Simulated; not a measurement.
`C[O][Zr]1234([Cl])([N](C)C)[C@H]5[C@@H]1[C@@H]2[C@@H]3[C@H]54` and `C[O][Hf]1234([Cl])([N](C)C)[C@H]5[C@@H]1[C@@H]2[C@@H]3[C@H]54` differ in one element.

PBE0-D4/def2-TZVP geometries, multiplicity 1. Each molecule was computed in one conformer, which needn't be the lowest.

Elements past krypton have def2 core potentials.

| property | `C[O][Zr]1234([Cl])([N](C)C)[C@H]5[C@@H]1[C@@H]2[C@@H]3[C@H]54` |
| --- | --- |
| HOMO–LUMO gap (PBE0/def2-TZVPP) / eV | 5.58 |
| size of the dipole moment (PBE/def2-TZVPP) / D | 3.52 |
| LUMO energy (B3LYP/def2-TZVPP) / eV | -0.82 |
| HOMO–LUMO gap (B3LYP/def2-TZVPP) / eV | 5.18 |
| HOMO energy (B3LYP/def2-TZVPP) / eV | -6.00 |
| HOMO energy (PBE/def2-TZVPP) / eV | -5.04 |

Question: Give the same properties after the change, and the shifts. (Estimate.)

Answer: The calculation gave: 
```json
{"property": "HOMO–LUMO gap (PBE0/def2-TZVPP) / eV", "`C[O][Hf]1234([Cl])([N](C)C)[C@H]5[C@@H]1[C@@H]2[C@@H]3[C@H]54`": "5.80", "shift": "0.22"}
{"property": "size of the dipole moment (PBE/def2-TZVPP) / D", "`C[O][Hf]1234([Cl])([N](C)C)[C@H]5[C@@H]1[C@@H]2[C@@H]3[C@H]54`": "3.28", "shift": "-0.24"}
{"property": "LUMO energy (B3LYP/def2-TZVPP) / eV", "`C[O][Hf]1234([Cl])([N](C)C)[C@H]5[C@@H]1[C@@H]2[C@@H]3[C@H]54`": "-0.53", "shift": "0.29"}
{"property": "HOMO–LUMO gap (B3LYP/def2-TZVPP) / eV", "`C[O][Hf]1234([Cl])([N](C)C)[C@H]5[C@@H]1[C@@H]2[C@@H]3[C@H]54`": "5.41", "shift": "0.23"}
{"property": "HOMO energy (B3LYP/def2-TZVPP) / eV", "`C[O][Hf]1234([Cl])([N](C)C)[C@H]5[C@@H]1[C@@H]2[C@@H]3[C@H]54`": "-5.93", "shift": "0.07"}
{"property": "HOMO energy (PBE/def2-TZVPP) / eV", "`C[O][Hf]1234([Cl])([N](C)C)[C@H]5[C@@H]1[C@@H]2[C@@H]3[C@H]54`": "-4.96", "shift": "0.08"}
```

With PBE0 the HOMO rises by 0.06 eV and the LUMO rises by 0.28 eV, so the gap widens by about 0.22 eV. PBE moves the HOMO by 0.08 eV and ωB97M-V by 0.05 eV. Dipoles are sizes alone; their direction can turn.

B3LYP here is the variant with VWN-RPA as its local correlation; programs differ in this.

Positive LUMOs are unbound, so they and the gaps depend on the basis.

Wall-clock times of runs on species here (26 atoms): PBE0-D4/def2-TZVPP single point (2 runs), 2.5 to 7 s each; B97M-V/def2-TZVPP single point (2 runs), 3.8 to 10 s each; wB97M-V/def2-TZVPP single point (2 runs), 4.9 to 11 s each; PBE0-D4/def2-TZVP relaxation (2 runs), 58 to 75 s each. They ran on one NVIDIA H100 GPU, with 11 threads of AMD EPYC 7R13. The hosts were shared, and the program was a development build.
